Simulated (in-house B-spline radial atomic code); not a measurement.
Whole-atom quantities along the 5-electron series, configuration [He] 2s2 2p1. Computed with a B-spline radial code for spherical atoms: non-relativistic Hartree-Fock, average of the configuration, point nuclei.

This level leaves out relativity, spin-orbit splitting included, which matters for heavy ions.

```
  ion   Z  E/Z² (Eh)  Σ<r²> (bohr²)  n(0)/Z³ (bohr⁻³)  Lamb diamagnetic shielding (ppm)  repulsion over attraction
Bi78+  83    -1.3471       0.018243           0.70604                            4010.1                    0.01015
Po79+  84    -1.3475       0.017801           0.70616                           4058.92                    0.01003
At80+  85    -1.3478       0.017376           0.70628                           4107.73                  0.0099134
Rn81+  86          ?              ?                 ?                                 ?                          ?
Fr82+  87    -1.3484       0.016568           0.70651                           4205.36                  0.0096871
Ra83+  88          ?              ?                 ?                                 ?                          ?
Ac84+  89     -1.349       0.015816           0.70672                           4302.98                   0.009471
```

Q: Fill in the row of Rn81+.

A: E/Z² (Eh): -1.3481; Σ<r²> (bohr²): 0.016965; n(0)/Z³ (bohr⁻³): 0.70639; Lamb diamagnetic shielding (ppm): 4156.54; repulsion over attraction: 0.0097989.

Q: Fill in the row of Ra83+.

A: E/Z² (Eh): -1.3487; Σ<r²> (bohr²): 0.016186; n(0)/Z³ (bohr⁻³): 0.70662; Lamb diamagnetic shielding (ppm): 4254.17; repulsion over attraction: 0.0095779.

Q: With what power of Z does the column «Σ<r²> (bohr²)» change over this range?

A: A fit of the logarithm of its size against log Z from Z = 83 to 89 has slope -2.05. Unscreened non-relativistic hydrogenic orbitals would give -2.

Time and hardware: 7 timed runs behind this needed 0.02 to 0.03 s of wall time each (median 0.03 s), on one thread (processor not recorded).
